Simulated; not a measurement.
Results of a calculation; reference values are marked as such.
Species: No VI. Configuration: [Rn] 5f11 (the NIST ground configuration). Code: a radial shooting solver on a logarithmic mesh with Libxc functionals. Model: scalar-relativistic Kohn-Sham, BLYP, spin-polarised, spherical densities, finite nucleus; open shells are filled with parallel spins first (spin-orbit coupling, left out, can overturn this in heavy ions); Fermi nuclear charge, rms radius 5.9 fm (estimated from 0.836 A^(1/3) + 0.57 fm).

Unscreened Slater integrals over Kohn-Sham orbitals (eV). They are taken over the spin-up orbitals.

| integral | value |
|---|---|
| F0(5f,5f) | 26.098 |
| F2(5f,5f) | 13.164 |
| F4(5f,5f) | 8.6815 |
| F6(5f,5f) | 6.4083 |
| F0(5f,6p) | 19.778 |
| F2(5f,6p) | 8.4615 |
| G2(5f,6p) | 4.8762 |
| G4(5f,6p) | 3.7322 |
| F0(5f,6s) | 22.835 |
| G3(5f,6s) | 6.6752 |
| F0(6p,6p) | 17.207 |
| F2(6p,6p) | 9.4791 |
| F0(6p,6s) | 18.746 |
| G1(6p,6s) | 11.504 |
| F0(6s,6s) | 21.054 |

Derived for the open shells (J is the average intra-shell exchange parameter used in DFT+U). 5f: F4/F2 = 0.659, F6/F2 = 0.487, J = (286 F2 + 195 F4 + 250 F6)/6435 = 1.097 eV.

The calculation behind this needed 0.44 s of wall time on one thread (processor not recorded).
